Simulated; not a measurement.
C2H9AlOSi can be A, `[CH3][AlH][O][SiH2]C`, or B, `C[SiH2][AlH][CH2]O`.

Program: an electronic-structure code. Geometries: PBE0-D4/def2-TZVP. ΔE: electronic, gas phase. CCSD(T)/CBS is the MP2 limit (def2-TZVPP, def2-QZVPP) plus CCSD(T) − MP2 in def2-TZVPP, frozen cores. Functionals use def2-TZVPP. B3LYP here is the variant with VWN-RPA as its local correlation; programs differ in this. Each species was taken in one conformer, which may not be the lowest.

Problem. Which is lower in electronic energy at CCSD(T)/CBS, and by how much? (Best estimate.)

Solution. The program gave: A, by 379.1 kJ/mol.

Problem. Give E(B) − E(A) in kJ/mol with CCSD(T)/def2-TZVPP, PBE-D4, HF/def2-TZVPP, ωB97M-V, B3LYP, r2SCAN-D4, B3LYP-D4. (Estimate.)

Solution. The calculation gave: CCSD(T)/def2-TZVPP 376.5, PBE-D4 339.0, HF/def2-TZVPP 400.8, ωB97M-V 379.3, B3LYP 374.6, r2SCAN-D4 376.6, B3LYP-D4 374.4. None reverses the order clearly.

Largest T1 diagnostic: 0.011.

From PBE to PBE0 (25 % exact exchange), in def2-TZVPP and without D4, E(B) − E(A) moves by +13.0 kJ/mol. In def2-TZVPP, CCSD(T) changes the Hartree–Fock value by −24.3 kJ/mol (the triples alone add −3.8 kJ/mol) and MP2 changes it by −5.5 kJ/mol.

Wall-clock times of runs on species here (14 atoms): PBE-D4/def2-TZVPP single point (2 runs), 1.3 to 3.4 s each; CCSD(T)/def2-TZVPP single point (2 runs), 3 to 15 min each. They ran on 4 threads of AMD EPYC 9R45 or Arm Neoverse V1. The hosts were shared, and the program was a development build.
